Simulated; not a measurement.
Coupled-cluster run, CH₇Cl₂NSi₂, SMILES `CN([SiH2]Cl)[SiH2]Cl`.

```yaml
crystal:
  periodic: [false, false, false]
  atoms:
    - {symbol: C, position_ang: [-0.707545, 0.269967, -1.311440]}
    - {symbol: N, position_ang: [-0.035862, -0.033310, -0.042842]}
    - {symbol: Si, position_ang: [1.656059, -0.315604, -0.086605]}
    - {symbol: Cl, position_ang: [2.072963, -2.087312, -1.052069]}
    - {symbol: Si, position_ang: [-0.960131, 0.034528, 1.397373]}
    - {symbol: Cl, position_ang: [-1.405495, 1.974483, 1.939391]}
    - {symbol: H, position_ang: [-1.783229, 0.096483, -1.225738]}
    - {symbol: H, position_ang: [-0.555433, 1.311031, -1.610295]}
    - {symbol: H, position_ang: [-0.337675, -0.379534, -2.108983]}
    - {symbol: H, position_ang: [2.347330, 0.731090, -0.872987]}
    - {symbol: H, position_ang: [2.154753, -0.407797, 1.300624]}
    - {symbol: H, position_ang: [-2.267117, -0.624360, 1.178266]}
    - {symbol: H, position_ang: [-0.178608, -0.569645, 2.495315]}
basis:
  gaussian: {orbitals: def2-TZVPP}
correlation: {method: ccsd_t}
```

```sh
$ dft run in.yaml --threads 2 --pin off --events-out ev --progress --plain --max-ram 22528MiB --backend cuda --devices 0, --max-vram 18GiB
```

Output of the program, abridged:

```
Functional definition: HF
1902 factors; integrals over basis functions are off by at most 1.4e-3 eV
mean field evaluation 1: about -43357.4283 eV, gradient 3.7e1 eV
mean field evaluation 2: about -43357.8089 eV, gradient 3.7e1 eV
mean field evaluation 4: about -43361.4278 eV, gradient 4.8e0 eV
mean field evaluation 8: about -43361.5061 eV, gradient 2.7e-1 eV
mean field -43361.50639592 eV, -1593.5059685653 hartree, gradient 4.5e-6 eV, S^2 0.000000; 0 other end points of the search recorded, 0 dependent functions left out
22 core orbitals not correlated: weight in the atoms' cores, before any rotation towards them, 1.000 or more for the frozen orbitals, at most 0.000 for the correlated occupied ones
reference -43361.50639592 eV, -1593.5059685653 hartree; 19, 19 occupied and 287, 287 virtual orbitals, 1902 factors
second order -27.37247333 eV of doubles, -0.00000000 eV of singles
cycle   1  -28.59441104 eV  change    -1.2e0 eV  update   1.1e-1
cycle   2  -29.29345033 eV  change   -7.0e-1 eV  update   3.0e-2
cycle   3  -29.40696613 eV  change   -1.1e-1 eV  update   1.4e-2
cycle   4  -29.39450044 eV  change    1.2e-2 eV  update   3.2e-3
cycle   5  -29.39375797 eV  change    7.4e-4 eV  update   1.5e-3
cycle   6  -29.39398158 eV  change   -2.2e-4 eV  update   4.6e-4
cycle   7  -29.39383320 eV  change    1.5e-4 eV  update   1.8e-4
cycle   8  -29.39386056 eV  change   -2.7e-5 eV  update   5.3e-5
cycle   9  -29.39387270 eV  change   -1.2e-5 eV  update   1.7e-5
perturbative correction -1.19731906 eV, -0.0440006638 hartree
Total energy: -43392.09758767 eV, -1594.6301741268 hartree
```

It took 6 s on 2 threads of an AMD EPYC 7R13 on a shared host and a share of an NVIDIA H100 80 GB, with 0.88 GiB of host memory at the peak.

The correlation energy is -30.591 eV, 3.9 % of it from (T); the T1 diagnostic reads 0.0101.
